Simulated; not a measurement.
A geometry relaxed with B3LYP-D3(BJ)/def2-TZVP, charge 0, multiplicity 1:

```xyz
4

In     0.0000     0.0000     0.0000
H     -1.5164    -0.8321    -0.0527
H      0.0373     1.7300     0.0251
H      1.4790    -0.8979     0.0276
```

Write the SMILES and the bond lengths and angles.

`[InH3]`
Bond lengths (Å): In1–H2 1.730, In1–H3 1.731, In1–H4 1.730. Angles (°): H2–In1–H3 120.0, H2–In1–H4 120.0, H3–In1–H4 120.0.
